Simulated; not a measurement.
Geometry (Å), basis STO-3G:
```xyz
3

Y      0.13155    -0.13842     0.16777
O      1.06975     0.48290    -1.37914
O     -1.71107     0.19190     0.56125
```

Output of a run of the program:

```
Functional definition: HF
integrals: 0.01 GiB planned
463 factors; integrals over basis functions are off by at most 9.8e-5 eV
mean field: 0.12 GiB planned
mean field evaluation 1: about -93739.8861 eV, gradient 2.5e1 eV
mean field evaluation 2: about -93739.9057 eV, gradient 2.5e1 eV
mean field evaluation 4: about -93746.2397 eV, gradient 3.6e0 eV
mean field evaluation 8: about -93746.9695 eV, gradient 2.6e0 eV
mean field evaluation 16: about -93748.1234 eV, gradient 1.3e-2 eV
mean field evaluation 32: about -93677.4018 eV, gradient 1.2e2 eV
mean field evaluation 64: about -93746.1142 eV, gradient 1.6e0 eV
mean field evaluation 96: about -93743.3386 eV, gradient 1.5e-1 eV
mean field evaluation 128: about -93748.0234 eV, gradient 8.1e-3 eV
mean field evaluation 160: about -93747.8490 eV, gradient 7.0e-1 eV
mean field evaluation 192: about -93739.7633 eV, gradient 3.3e1 eV
mean field evaluation 224: about -93746.4342 eV, gradient 1.2e-4 eV
mean field evaluation 256: about -93748.1186 eV, gradient 3.2e-1 eV
mean field evaluation 288: about -93745.4691 eV, gradient 2.6e0 eV
mean field evaluation 320: about -93747.0498 eV, gradient 3.2e-1 eV
mean field evaluation 352: about -93747.1094 eV, gradient 1.7e-1 eV
mean field evaluation 384: about -93747.1009 eV, gradient 2.1e-1 eV
mean field evaluation 416: about -93748.0190 eV, gradient 2.2e-4 eV
mean field evaluation 448: about -93746.4811 eV, gradient 7.3e-3 eV
mean field evaluation 480: about -93746.6386 eV, gradient 3.2e-1 eV
mean field evaluation 512: about -93746.6333 eV, gradient 2.2e-1 eV
mean field evaluation 544: about -93744.3995 eV, gradient 7.5e0 eV
mean field evaluation 576: about -93744.2980 eV, gradient 3.9e0 eV
mean field evaluation 608: about -93747.4857 eV, gradient 1.4e0 eV
mean field evaluation 640: about -93744.0709 eV, gradient 1.0e-1 eV
mean field evaluation 672: about -93748.0190 eV, gradient 1.3e-5 eV
mean field -93748.12336517 eV, -3445.1799889096 hartree, gradient 2.9e-6 eV, S^2 1.796387; 23 other end points of the search recorded, 0 dependent functions left out
determinant -93748.12336517 eV, -3445.1799889096 hartree, with singles and doubles -93750.95952008 eV, -3445.2842156801 hartree
determinant -93748.01900767 eV, -3445.1761538422 hartree, with singles and doubles -93750.86819393 eV, -3445.2808595061 hartree
determinant -93746.48111590 eV, -3445.1196373623 hartree, with singles and doubles -93749.17944453 eV, -3445.2187991105 hartree
determinant -93746.43416671 eV, -3445.1179120112 hartree, with singles and doubles -93751.95675868 eV, -3445.3208635229 hartree
determinant -93746.27238360 eV, -3445.1119665917 hartree, with singles and doubles -93748.95750403 eV, -3445.2106429475 hartree
determinant -93746.11679326 eV, -3445.1062487521 hartree, with singles and doubles -93750.72868503 eV, -3445.2757326485 hartree
determinant -93745.86141695 eV, -3445.0968638459 hartree, with singles and doubles -93748.23014323 eV, -3445.1839129311 hartree
determinant -93745.85649851 eV, -3445.0966830966 hartree, with singles and doubles -93751.00857480 eV, -3445.2860184079 hartree
determinant -93748.12336517 eV, -3445.1799889096 hartree, with singles and doubles -93750.65948341 eV, -3445.2731895360 hartree
determinant -93746.43416671 eV, -3445.1179120112 hartree, with singles and doubles -93752.03748498 eV, -3445.3238301596 hartree
20 core orbitals not correlated
reference -93746.43416671 eV, -3445.1179120112 hartree; 8, 7 occupied and 9, 10 virtual orbitals, 463 factors
second order -4.52456799 eV of doubles, -0.00000000 eV of singles
coupled cluster: 0.06 GiB planned
cycle   1  -4.23310857 eV  change    2.7e-2 eV  update   2.0e-1
cycle   2  -4.88203230 eV  change   -6.5e-1 eV  update   9.9e-2
cycle   3  -5.35872235 eV  change   -4.8e-1 eV  update   8.1e-2
cycle   4  -5.47056688 eV  change   -1.1e-1 eV  update   3.7e-2
cycle   5  -5.52259242 eV  change   -5.2e-2 eV  update   2.6e-2
cycle   6  -5.59520119 eV  change   -7.3e-2 eV  update   1.6e-2
cycle   7  -5.58834601 eV  change    6.9e-3 eV  update   1.1e-2
cycle   8  -5.58139946 eV  change    6.9e-3 eV  update   8.3e-3
cycle   9  -5.60282475 eV  change   -2.1e-2 eV  update   5.2e-3
cycle  10  -5.60010355 eV  change    2.7e-3 eV  update   2.7e-3
cycle  11  -5.60243871 eV  change   -2.3e-3 eV  update   1.5e-3
cycle  12  -5.60367600 eV  change   -1.2e-3 eV  update   7.9e-4
cycle  13  -5.60311464 eV  change    5.6e-4 eV  update   4.6e-4
cycle  14  -5.60331509 eV  change   -2.0e-4 eV  update   3.2e-4
cycle  15  -5.60326505 eV  change    5.0e-5 eV  update   2.1e-4
cycle  16  -5.60328614 eV  change   -2.1e-5 eV  update   1.3e-4
cycle  17  -5.60329684 eV  change   -1.1e-5 eV  update   7.1e-5
cycle  18  -5.60328982 eV  change    7.0e-6 eV  update   4.6e-5
cycle  19  -5.60331255 eV  change   -2.3e-5 eV  update   3.4e-5
cycle  20  -5.60332544 eV  change   -1.3e-5 eV  update   1.7e-5
cycle  21  -5.60332592 eV  change   -4.8e-7 eV  update   1.1e-5
coupled cluster: 0.06 GiB planned
perturbative correction -0.47047138 eV, -0.0172895042 hartree
WARN: these amplitudes may be one of several solutions (largest doubles amplitude 0.11, level shift 1.14 eV)
Total energy: -93752.50796400 eV, -3445.3411199448 hartree
```

### Question
Write an input that produces this run.

### Answer
This is not unique; one that fits is 
Input:
```yaml
crystal:
  periodic: [false, false, false]
  atoms:
    - {symbol: Y, position_ang: [0.13155285, -0.13842045, 0.16777224]}
    - {symbol: O, position_ang: [1.06974557, 0.48290069, -1.37913829]}
    - {symbol: O, position_ang: [-1.71106570, 0.19189900, 0.56124862]}
basis:
  gaussian:
    orbitals: STO-3G
magnetization: {spin_polarized: true, initial_magnetization: 1}
correlation: {method: ccsd_t, electrons: outside_noble_gas}
```

The spin state was set by rule; other spins were not relaxed.

The program attaches cautions to this result: other roots.

The reference determinant (-93746.43 eV) is a saddle point of the unrestricted Hartree–Fock energy, not the lowest solution found (-93748.12 eV, <S^2> 1.80); of the determinants tried it gave the lowest energy with singles and doubles. It is spin-contaminated: <S^2> is 1.10 against 0.75 for a pure doublet. The T1 diagnostic is large, 0.10, so the single-reference result is doubtful.
